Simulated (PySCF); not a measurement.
CH2NO, charge -1, singlet, geometry from GFN2-xTB (a state made from the parent by changing its charge) (in this run its highest filled SCF level lies above zero, so its values depend strongly on the basis, on diffuse functions most of all); R2SCAN/3-21G (PySCF).

The PySCF input:
```python
from pyscf import gto, scf, dft

mol = gto.Mole()
mol.atom = '''
    N     0.894618   -0.770007   -0.053852
    C    -0.274141   -0.220657    0.049682
    O    -0.643587    0.970864    0.008445
    H     1.606458   -0.039875   -0.194280
    H    -1.075245   -1.013047    0.205591
'''
mol.basis = '3-21g'
mol.charge = -1
mol.spin = 0
mol.verbose = 4
mol.build()

mf = dft.RKS(mol)
mf.xc = 'r2scan'
mf.level_shift = 0.1
mf.max_cycle = 100
mf.kernel()
mf.analyze()
```

Problem. Predict the main parts of the log of this PySCF run.

Solution. 
```
PySCF version 2.14.0

[INPUT] verbose = 4
[INPUT] num. atoms = 5
[INPUT] num. electrons = 24
[INPUT] charge = -1
[INPUT] spin (= nelec alpha-beta = 2S) = 0
[INPUT] symmetry False subgroup None
[INPUT] Mole.unit = angstrom
[INPUT] Symbol           X                Y                Z      unit          X                Y                Z       unit  Magmom
[INPUT]  1 N      0.894618000000  -0.770007000000  -0.053852000000 AA    1.690583006106  -1.455102343998  -0.101765531260 Bohr   0.0
[INPUT]  2 C     -0.274141000000  -0.220657000000   0.049682000000 AA   -0.518051409514  -0.416981297468   0.093885373321 Bohr   0.0
[INPUT]  3 O     -0.643587000000   0.970864000000   0.008445000000 AA   -1.216203167330   1.834667064200   0.015958737122 Bohr   0.0
[INPUT]  4 H      1.606458000000  -0.039875000000  -0.194280000000 AA    3.035765650617  -0.075352829217  -0.367135991481 Bohr   0.0
[INPUT]  5 H     -1.075245000000  -1.013047000000   0.205591000000 AA   -2.031918566808  -1.914381381312   0.388510683675 Bohr   0.0

nuclear repulsion = 64.1336816274904
number of shells = 19
number of NR pGTOs = 51
number of NR cGTOs = 31
basis = 3-21g
ecp = {}

******** <class 'pyscf.dft.rks.RKS'> ********
method = RKS
initial guess = minao
damping factor = 0
level_shift factor = 0.1
DIIS = <class 'pyscf.scf.diis.CDIIS'>
diis_start_cycle = 1
diis_space = 8
diis_damp = 0
SCF conv_tol = 1e-09
SCF conv_tol_grad = None
SCF max_cycles = 100
direct_scf = True
direct_scf_tol = 1e-13
XC library pyscf.dft.libxc version 7.1.2
    S. Lehtola, C. Steigemann, M. J. T. Oliveira, and M. A. L. Marques,  SoftwareX 7, 1–5 (2018)
XC functionals = r2scan
    J. W. Furness, A. D. Kaplan, J. Ning, J. P. Perdew, and J. Sun,  J. Phys. Chem. Lett. 11, 8208–8215 (2020)
    J. W. Furness, A. D. Kaplan, J. Ning, J. P. Perdew, and J. Sun,  J. Phys. Chem. Lett. 11, 9248–9248 (2020)
    J. W. Furness, A. D. Kaplan, J. Ning, J. P. Perdew, and J. Sun,  J. Phys. Chem. Lett. 11, 8208–8215 (2020)
    J. W. Furness, A. D. Kaplan, J. Ning, J. P. Perdew, and J. Sun,  J. Phys. Chem. Lett. 11, 9248–9248 (2020)
radial grids:
    Treutler-Ahlrichs [JCP 102, 346 (1995); DOI:10.1063/1.469408] (M4) radial grids

becke partition: Becke, JCP 88, 2547 (1988); DOI:10.1063/1.454033
pruning grids: <function nwchem_prune>
grids dens level: 3
symmetrized grids: False
atomic radii adjust function: <function treutler_atomic_radii_adjust>
small_rho_cutoff = 0
Set gradient conv threshold to 3.16228e-05
Initial guess from minao.
tot grids = 61720
init E= -168.443670738494
  HOMO = -0.261934695155506  LUMO = 0.0420447260370613  gap/eV = 8.27170
cycle= 1 E= -168.070833908735  delta_E= 0.373  |g|= 0.901  |ddm|= 2.33
  HOMO = 0.253109164791635  LUMO = 0.46078402701491  gap/eV = 5.65112
cycle= 2 E= -167.821270383361  delta_E= 0.25  |g|= 1.47  |ddm|=  2.5
  HOMO = 0.113957920588005  LUMO = 0.434864840364166  gap/eV = 8.73232
cycle= 3 E= -168.20985823131  delta_E= -0.389  |g|= 0.297  |ddm|= 1.52
  HOMO = 0.0845712701198638  LUMO = 0.42034624017362  gap/eV = 9.13690
cycle= 4 E= -168.228876019874  delta_E= -0.019  |g|= 0.0464  |ddm|= 0.322
  HOMO = 0.080168672373102  LUMO = 0.413303257886139  gap/eV = 9.06505
cycle= 5 E= -168.229260238406  delta_E= -0.000384  |g|= 0.0154  |ddm|= 0.0632
  HOMO = 0.0825108658841492  LUMO = 0.416580864610931  gap/eV = 9.09051
cycle= 6 E= -168.229312043815  delta_E= -5.18e-05  |g|= 0.00434  |ddm|= 0.014
  HOMO = 0.0822577741661269  LUMO = 0.416456804344009  gap/eV = 9.09402
cycle= 7 E= -168.229316809277  delta_E= -4.77e-06  |g|= 0.000476  |ddm|= 0.00513
  HOMO = 0.0822960777559625  LUMO = 0.416448474534656  gap/eV = 9.09275
cycle= 8 E= -168.229316880233  delta_E= -7.1e-08  |g|= 0.000182  |ddm|= 0.000705
  HOMO = 0.0823097426148641  LUMO = 0.416450239346732  gap/eV = 9.09243
cycle= 9 E= -168.229316886669  delta_E= -6.44e-09  |g|= 4.83e-05  |ddm|= 0.000225
  HOMO = 0.0823107047407352  LUMO = 0.416450974879036  gap/eV = 9.09242
cycle= 10 E= -168.229316887204  delta_E= -5.35e-10  |g|= 6.96e-06  |ddm|= 5.6e-05
  HOMO = 0.0823108890700419  LUMO = 0.316450507523013  gap/eV = 6.37126
Extra cycle  E= -168.229316887099  delta_E= 1.05e-10  |g|= 2.28e-05  |ddm|= 3.27e-05
converged SCF energy = -168.229316887099
**** SCF Summaries ****
Total Energy =                        -168.229316887098747
Nuclear Repulsion Energy =              64.133681627490432
One-electron Energy =                 -363.014641376980308
Two-electron Energy =                  130.651642862391128
Two-electron Coulomb Energy =          152.489480646044086
DFT Exchange-Correlation Energy =      -21.837837783652951
HOMO-LUMO gap [eV] =                     6.371263540299302
**** MO energy ****
MO #1   energy= -18.5352908009299  occ= 2
MO #2   energy= -13.7712248890006  occ= 2
MO #3   energy= -9.78671260819033  occ= 2
MO #4   energy= -0.70473522387867  occ= 2
MO #5   energy= -0.553350664464307 occ= 2
MO #6   energy= -0.279136099235794 occ= 2
MO #7   energy= -0.140575896907363 occ= 2
MO #8   energy= -0.104799335765417 occ= 2
MO #9   energy= -0.0821530039808485 occ= 2
MO #10  energy= 0.0428735503416062 occ= 2
MO #11  energy= 0.0800322750727163 occ= 2
MO #12  energy= 0.0823108890700419 occ= 2
MO #13  energy= 0.316450507523013  occ= 0
MO #14  energy= 0.363522521369002  occ= 0
MO #15  energy= 0.414067220981661  occ= 0
MO #16  energy= 0.58848915548921   occ= 0
MO #17  energy= 0.681613688814029  occ= 0
MO #18  energy= 0.987256717311     occ= 0
MO #19  energy= 1.04350730620594   occ= 0
MO #20  energy= 1.10935285619047   occ= 0
 ** Mulliken pop on meta-lowdin orthogonal AOs  **
 ** Mulliken pop  **
pop of  0 N 1s            1.99956
pop of  0 N 2s            1.49428
pop of  0 N 3s            0.00655
pop of  0 N 2px           1.12898
pop of  0 N 2py           1.53351
pop of  0 N 2pz           1.42168
pop of  0 N 3px           0.00448
pop of  0 N 3py           0.00646
pop of  0 N 3pz           0.00839
pop of  1 C 1s            1.99960
pop of  1 C 2s            0.93713
pop of  1 C 3s            0.00525
pop of  1 C 2px           0.97693
pop of  1 C 2py           0.87962
pop of  1 C 2pz           1.00119
pop of  1 C 3px           0.02598
pop of  1 C 3py           0.03151
pop of  1 C 3pz           0.00133
pop of  2 O 1s            1.99966
pop of  2 O 2s            1.72537
pop of  2 O 3s            0.00551
pop of  2 O 2px           1.80268
pop of  2 O 2py           1.49666
pop of  2 O 2pz           1.56487
pop of  2 O 3px           0.00289
pop of  2 O 3py           0.00115
pop of  2 O 3pz           0.00156
pop of  3 H 1s            0.88845
pop of  3 H 2s            0.01013
pop of  4 H 1s            1.03008
pop of  4 H 2s            0.00855
 ** Mulliken atomic charges  **
charge of    0N =     -0.60391
charge of    1C =      0.14146
charge of    2O =     -0.60034
charge of    3H =      0.10142
charge of    4H =     -0.03862

WARN: System has nonzero charge -1; the dipole moment is origin-dependent.
Location of origin: [0. 0. 0.]

Dipole moment(X, Y, Z, Debye):  0.12557,  0.56944, -0.05679
```
